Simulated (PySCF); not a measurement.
C2H6N, charge -1, singlet, at a GFN2-xTB geometry (a state made from the parent by changing its charge), atoms displaced at random by about 0.05 Å a coordinate; PBE0/STO-3G run with PySCF.

The PySCF input:
```python
from pyscf import gto, scf, dft
from pyscf.geomopt import geometric_solver

mol = gto.Mole()
mol.atom = '''
    C     1.12087054    0.05450178    0.04414413
    N    -0.03757907    0.30666452   -0.55363525
    C    -1.08366490   -0.06007791    0.28090442
    H     1.33457752   -1.06901642    0.43578713
    H     1.26441404    0.56414438    1.09798737
    H     1.96048393    0.26225678   -0.55381085
    H    -1.18176547   -1.22936165    0.52994677
    H    -2.06259773    0.19549855   -0.31993860
    H    -1.20409961    0.54745565    1.17021360
'''
mol.basis = 'sto-3g'
mol.charge = -1
mol.verbose = 3
mol.build()

def method(m):
    mf = dft.RKS(m)
    mf.xc = 'pbe0'
    return mf

conv, mol_eq = geometric_solver.kernel(method(mol), maxsteps=100, convergence_set='GAU_VERYTIGHT')
print('optimisation converged:', conv)
print(mol_eq.tostring(format='xyz'))
mf = method(mol_eq)
mf.kernel()
```

Output, abridged:

```
Custom engine selected.
Bonds will be generated from interatomic distances less than 1.20 times sum of covalent radii
27 internal coordinates being used (instead of 27 Cartesians)
Internal coordinate system (atoms numbered from 1):
Distance 1-2
Distance 1-4
Distance 1-5
Distance 1-6
Distance 2-3
Distance 3-7
Distance 3-8
Distance 3-9
Angle 2-1-4
Angle 2-1-5
Angle 2-1-6
Angle 4-1-5
Angle 4-1-6
Angle 5-1-6
Angle 1-2-3
Angle 2-3-7
Angle 2-3-8
Angle 2-3-9
Angle 7-3-8
Angle 7-3-9
Angle 8-3-9
Dihedral 4-1-2-3
Dihedral 5-1-2-3
Dihedral 6-1-2-3
Dihedral 1-2-3-7
Dihedral 1-2-3-8
Dihedral 1-2-3-9
Translation-X 1-9
Translation-Y 1-9
Translation-Z 1-9
Rotation-A 1-9
Rotation-B 1-9
Rotation-C 1-9
<class 'geometric.internal.Distance'> : 8
<class 'geometric.internal.Angle'> : 13
<class 'geometric.internal.Dihedral'> : 6
<class 'geometric.internal.TranslationX'> : 1
<class 'geometric.internal.TranslationY'> : 1
<class 'geometric.internal.TranslationZ'> : 1
<class 'geometric.internal.RotationA'> : 1
<class 'geometric.internal.RotationB'> : 1
<class 'geometric.internal.RotationC'> : 1
> ===== Optimization Info: ====
> Job type: Energy minimization
> Maximum number of optimization cycles: 100
> Initial / maximum trust radius (Angstrom): 0.100 / 0.300
> Convergence Criteria:
> Will converge when all 5 criteria are reached:
>  |Delta-E| < 1.00e-06
>  RMS-Grad  < 1.00e-06
>  Max-Grad  < 2.00e-06
>  RMS-Disp  < 4.00e-06
>  Max-Disp  < 6.00e-06
> === End Optimization Info ===

Geometry optimization cycle 1
Cartesian coordinates (Angstrom)
 Atom        New coordinates             dX        dY        dZ
   C   1.120871   0.054502   0.044144    0.000000  0.000000  0.000000
   N  -0.037579   0.306665  -0.553635    0.000000  0.000000  0.000000
   C  -1.083665  -0.060078   0.280904    0.000000  0.000000  0.000000
   H   1.334578  -1.069016   0.435787    0.000000  0.000000  0.000000
   H   1.264414   0.564144   1.097987    0.000000  0.000000  0.000000
   H   1.960484   0.262257  -0.553811   -0.000000  0.000000  0.000000
   H  -1.181765  -1.229362   0.529947    0.000000  0.000000  0.000000
   H  -2.062598   0.195499  -0.319939    0.000000 -0.000000  0.000000
   H  -1.204100   0.547456   1.170214    0.000000  0.000000 -0.000000

WARN: Mole.unit (angstrom) is changed to Bohr

converged SCF energy = -132.499269914974
--------------- RKS_Scanner gradients ---------------
         x                y                z
0 C    -0.0386082764     0.0541160429    -0.1151495236
1 N     0.0435110582    -0.0268073439     0.0882881903
2 C     0.0685619088     0.0286803378     0.0491356982
3 H     0.0022264514    -0.0157618000     0.0139468344
4 H    -0.0125166195    -0.0024063151     0.0138730540
5 H    -0.0442750025    -0.0171060993     0.0262405533
6 H    -0.0002952624    -0.0344674052    -0.0085867968
7 H    -0.0210734050     0.0156946725    -0.0244245461
8 H     0.0024711295    -0.0019357042    -0.0433371951
----------------------------------------------
cycle 1: E = -132.499269915  dE = -132.499  norm(grad) = 0.210247
Step    0 : Gradient = 7.008e-02/1.330e-01 (rms/max) Energy = -132.4992699150
[...]
Geometry optimization cycle 2
Cartesian coordinates (Angstrom)
 Atom        New coordinates             dX        dY        dZ
   C   1.158414   0.023803   0.099005    0.037543 -0.030699  0.054861
   N  -0.036780   0.292187  -0.632590    0.000800 -0.014478 -0.078954
   C  -1.181930  -0.035425   0.193456   -0.098265  0.024653 -0.087449
   H   1.389857  -1.074867   0.412699    0.055280 -0.005851 -0.023088
   H   1.383181   0.571188   1.096189    0.118767  0.007043 -0.001799
   H   2.057942   0.288869  -0.518977    0.097458  0.026613  0.034834
   H  -1.236589  -1.106939   0.552256   -0.054823  0.122423  0.022309
   H  -2.175507   0.127880  -0.273353   -0.112910 -0.067618  0.046585
   H  -1.248138   0.484761   1.204222   -0.044038 -0.062694  0.034009
converged SCF energy = -132.529483295935
--------------- RKS_Scanner gradients ---------------
         x                y                z
0 C    -0.0211044527     0.0141779263    -0.0203873797
1 N     0.0124232388    -0.0169796004     0.0313203946
2 C    -0.0131700900     0.0139805941    -0.0323584081
3 H     0.0047645895    -0.0099333834     0.0018602381
4 H     0.0074956886     0.0027371775     0.0067296798
5 H     0.0068701869     0.0004996309     0.0000614069
6 H     0.0031457841     0.0069968765     0.0017340862
7 H    -0.0043252400    -0.0058051353     0.0084898006
8 H     0.0039031047    -0.0056848349     0.0025310156
----------------------------------------------
cycle 2: E = -132.529483296  dE = -0.0302134  norm(grad) = 0.0665071
Step    1 : Displace = 1.075e-01/1.396e-01 (rms/max) Trust = 1.000e-01 (=) Grad = 2.217e-02/3.773e-02 (rms/max) E (change) = -132.5294832959 (-3.021e-02) Quality = 0.845
[...]
Geometry optimization cycle 3
Cartesian coordinates (Angstrom)
 Atom        New coordinates             dX        dY        dZ
   C   1.135451   0.016842   0.093948   -0.022963 -0.006961 -0.005057
   N  -0.044765   0.314342  -0.687904   -0.007986  0.022155 -0.055315
   C  -1.128769  -0.052990   0.222461    0.053161 -0.017565  0.029005
   H   1.325335  -1.060217   0.411244   -0.064522  0.014650 -0.001455
   H   1.300954   0.569131   1.079065   -0.082226 -0.002057 -0.017124
   H   2.051165   0.285897  -0.502442   -0.006777 -0.002972  0.016535
   H  -1.214899  -1.132867   0.560168    0.021690 -0.025928  0.007912
   H  -2.096818   0.139334  -0.268548    0.078689  0.011454  0.004805
   H  -1.217471   0.492835   1.226734    0.030667  0.008073  0.022512
converged SCF energy = -132.533652785951
--------------- RKS_Scanner gradients ---------------
         x                y                z
0 C    -0.0271756674    -0.0029330424     0.0011254707
1 N     0.0078027297    -0.0008149949    -0.0012222000
2 C     0.0074431207    -0.0011645730    -0.0065505672
3 H     0.0017578976     0.0005754179     0.0004351913
4 H     0.0035728082     0.0001632459     0.0009187367
[...]
converged SCF energy = -132.534662085763
Step   91 : Displace = 4.357e-07/6.062e-07 (rms/max) Trust = 4.000e-07 (=) Grad = 4.673e-06/1.094e-05 (rms/max) E (change) = -132.5346620858 (+6.833e-11) Quality = -2.225
converged SCF energy = -132.534662085678
Step   92 : Displace = 4.354e-07/6.058e-07 (rms/max) Trust = 4.000e-07 (=) Grad = 4.755e-06/1.093e-05 (rms/max) E (change) = -132.5346620857 (+8.498e-11) Quality = -2.770
converged SCF energy = -132.534662085565
Step   93 : Displace = 4.351e-07/6.054e-07 (rms/max) Trust = 4.000e-07 (=) Grad = 4.902e-06/1.093e-05 (rms/max) E (change) = -132.5346620856 (+1.129e-10) Quality = -3.684
converged SCF energy = -132.534662085405
Step   94 : Displace = 4.393e-07/6.113e-07 (rms/max) Trust = 4.000e-07 (=) Grad = 5.153e-06/1.093e-05 (rms/max) E (change) = -132.5346620854 (+1.596e-10) Quality = -5.158
converged SCF energy = -132.534662085665
Step   95 : Displace = 4.372e-07/6.083e-07 (rms/max) Trust = 4.000e-07 (=) Grad = 4.568e-06/1.086e-05 (rms/max) E (change) = -132.5346620857 (-2.597e-10) Quality = 8.435
converged SCF energy = -132.534662085612
Step   96 : Displace = 5.658e-07/7.867e-07 (rms/max) Trust = 5.657e-07 (+) Grad = 4.553e-06/1.083e-05 (rms/max) E (change) = -132.5346620856 (+5.321e-11) Quality = -1.336
converged SCF energy = -132.534662085574
Step   97 : Displace = 4.000e-07/5.566e-07 (rms/max) Trust = 4.000e-07 (-) Grad = 4.546e-06/1.082e-05 (rms/max) E (change) = -132.5346620856 (+3.823e-11) Quality = -1.358
[...]
Not rejecting step - trust below tmin = 4.000e-07
[...]
Geometry optimization cycle 99
Cartesian coordinates (Angstrom)
 Atom        New coordinates             dX        dY        dZ
   C   1.161954   0.020860   0.102474    0.000000 -0.000000  0.000000
   N  -0.041398   0.333213  -0.680668    0.000000  0.000001  0.000000
   C  -1.137021  -0.046274   0.221957    0.000000  0.000000 -0.000000
   H   1.319214  -1.059884   0.417387   -0.000001 -0.000000  0.000000
   H   1.306581   0.570191   1.086968    0.000000 -0.000000  0.000001
   H   2.071104   0.270478  -0.488057    0.000000 -0.000000  0.000001
   H  -1.197742  -1.133400   0.548108    0.000000  0.000000 -0.000001
   H  -2.115430   0.148305  -0.270441    0.000000  0.000000 -0.000001
   H  -1.210602   0.496608   1.217825   -0.000001 -0.000000 -0.000000
converged SCF energy = -132.534662085536
--------------- RKS_Scanner gradients ---------------
         x                y                z
0 C    -0.0000023113     0.0000149798    -0.0000072284
1 N    -0.0000106605    -0.0000259145    -0.0000114969
2 C    -0.0000000484     0.0000006600     0.0000101911
3 H    -0.0000008942    -0.0000004081    -0.0000014656
4 H    -0.0000038331     0.0000008054    -0.0000034044
5 H    -0.0000041531    -0.0000002255    -0.0000038506
6 H    -0.0000034275    -0.0000023480     0.0000013520
7 H    -0.0000039472    -0.0000030321     0.0000005509
8 H    -0.0000014814    -0.0000010672    -0.0000008387
----------------------------------------------
cycle 99: E = -132.534662086  dE = 3.77725e-11  norm(grad) = 3.76038e-05
Step   98 : Displace = 4.000e-07/5.565e-07 (rms/max) Trust = 4.000e-07 (=) Grad = 4.538e-06/1.080e-05 (rms/max) E (change) = -132.5346620855 (+3.777e-11) Quality = -1.342
Not rejecting step - trust below tmin = 4.000e-07
[...]
Geometry optimization cycle 100
Cartesian coordinates (Angstrom)
 Atom        New coordinates             dX        dY        dZ
   C   1.161954   0.020860   0.102475    0.000000 -0.000000  0.000000
   N  -0.041398   0.333214  -0.680668    0.000000  0.000001  0.000000
   C  -1.137021  -0.046274   0.221956    0.000000  0.000000 -0.000000
   H   1.319213  -1.059884   0.417388   -0.000001 -0.000000  0.000000
   H   1.306581   0.570190   1.086969    0.000000 -0.000000  0.000001
   H   2.071104   0.270477  -0.488056    0.000000 -0.000000  0.000001
   H  -1.197742  -1.133400   0.548107    0.000000  0.000000 -0.000001
   H  -2.115429   0.148305  -0.270442    0.000000  0.000000 -0.000001
   H  -1.210603   0.496608   1.217825   -0.000001 -0.000000 -0.000000
converged SCF energy = -132.534662085498
--------------- RKS_Scanner gradients ---------------
         x                y                z
0 C    -0.0000023143     0.0000149713    -0.0000072337
1 N    -0.0000106641    -0.0000258981    -0.0000114892
2 C    -0.0000000510     0.0000006501     0.0000101875
3 H    -0.0000008947    -0.0000004089    -0.0000014621
4 H    -0.0000038299     0.0000008082    -0.0000034042
5 H    -0.0000041510    -0.0000002282    -0.0000038515
6 H    -0.0000034234    -0.0000023457     0.0000013539
7 H    -0.0000039454    -0.0000030343     0.0000005499
8 H    -0.0000014830    -0.0000010644    -0.0000008416
----------------------------------------------
cycle 100: E = -132.534662085  dE = 3.81704e-11  norm(grad) = 3.75868e-05
Step   99 : Displace = 4.000e-07/5.565e-07 (rms/max) Trust = 4.000e-07 (=) Grad = 4.530e-06/1.078e-05 (rms/max) E (change) = -132.5346620855 (+3.817e-11) Quality = -1.357
Not rejecting step - trust below tmin = 4.000e-07
[...]
Geometry optimization cycle 101
Cartesian coordinates (Angstrom)
 Atom        New coordinates             dX        dY        dZ
   C   1.161954   0.020860   0.102475    0.000000 -0.000000  0.000000
   N  -0.041397   0.333215  -0.680668    0.000000  0.000001  0.000000
   C  -1.137021  -0.046273   0.221956    0.000000  0.000000 -0.000000
   H   1.319212  -1.059885   0.417388   -0.000001 -0.000000  0.000000
   H   1.306581   0.570190   1.086969    0.000000 -0.000000  0.000001
   H   2.071104   0.270477  -0.488056    0.000000 -0.000000  0.000001
   H  -1.197742  -1.133400   0.548106    0.000000  0.000000 -0.000001
   H  -2.115429   0.148306  -0.270443    0.000000  0.000000 -0.000001
   H  -1.210604   0.496608   1.217825   -0.000001 -0.000000 -0.000000
converged SCF energy = -132.53466208546
--------------- RKS_Scanner gradients ---------------
         x                y                z
0 C    -0.0000023174     0.0000149629    -0.0000072392
1 N    -0.0000106665    -0.0000258816    -0.0000114817
2 C    -0.0000000536     0.0000006402     0.0000101841
3 H    -0.0000008954    -0.0000004095    -0.0000014586
4 H    -0.0000038267     0.0000008109    -0.0000034041
5 H    -0.0000041492    -0.0000002308    -0.0000038524
6 H    -0.0000034194    -0.0000023437     0.0000013559
7 H    -0.0000039438    -0.0000030365     0.0000005488
8 H    -0.0000014847    -0.0000010615    -0.0000008442
----------------------------------------------
cycle 101: E = -132.534662085  dE = 3.75167e-11  norm(grad) = 3.75698e-05
Step  100 : Displace = 4.000e-07/5.565e-07 (rms/max) Trust = 4.000e-07 (=) Grad = 4.522e-06/1.076e-05 (rms/max) E (change) = -132.5346620855 (+3.752e-11) Quality = -1.334
[...]
Maximum iterations reached (100); increase --maxiter for more
Geometry optimization failed to converge in 100 iterations
optimisation converged: False
9
XYZ from PySCF
C           1.16195428        0.02085980        0.10247508
N          -0.04139711        0.33321489       -0.68066754
C          -1.13702082       -0.04627324        0.22195586
H           1.31921246       -1.05988458        0.41738769
H           1.30658122        0.57018985        1.08696929
H           2.07110442        0.27047664       -0.48805566
H          -1.19774197       -1.13339950        0.54810635
H          -2.11542916        0.14830563       -0.27044320
H          -1.21060382        0.49660835        1.21782476
converged SCF energy = -132.534662085459
```

The run did not converge; its last values are not results.
